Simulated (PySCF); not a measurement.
Choosing a molecule for a target property.

Species are written as SMILES; each is one conformer at its optimised geometry, gas phase, non-relativistic unless stated; the electronic structure was computed with PySCF and density fitting.

The conformers computed, where there is a choice (atom-mapped SMILES and torsion angles):
- `[CH3:1]/[N:2]=[C:3]/[SiH2:4][PH2:5]`: N2–C3–Si4–P5 107°, H–P5–Si4–C3 -106°, H–P5–Si4–C3 -13°
- `[CH3:1]/[N:2]=[CH:3]\[SiH2:4][PH:5]`: N2–C3–Si4–P5 -9°, H–P5–Si4–C3 -76°

Question: Wanted: smallest rotational constant above 1 GHz (GFN2-xTB) and isotropic g value above 2.002 (unrestricted B3LYP/pcH-1, mean-field spin–orbit), at GFN2-xTB geometries. Which candidate meets both?
A. `C#C[C@@H]1C=C(Cl)O[C]1[O-]` [radical]
B. `C/N=C\[SiH2][PH]` [radical]
C. `C/N=[C]/[SiH2]P` [radical]
D. `[CH+]=[C][C@H]1C=C(Cl)OC1=O` [radical]

Answer: B. Computed values:
| species | smallest rotational constant | isotropic g value |
| --- | --- | --- |
| [CH+]=[C][C@H]1C=C(Cl)OC1=O [radical] | 0.706 GHz | 2.00717 |
| C#C[C@@H]1C=C(Cl)O[C]1[O-] [radical] | 0.799 GHz | 2.00335 |
| C/N=[C]/[SiH2]P [radical] | 1.128 GHz | 2.00125 |
| C/N=C\[SiH2][PH] [radical] | 1.501 GHz | 2.00828 |

Run times: 4 timed runs behind this (inputs of 12 atoms) took 33 to 97 s of wall time each, on one thread of Arm Neoverse V1 or Arm Neoverse V2. The hosts were shared, so the times are rough.
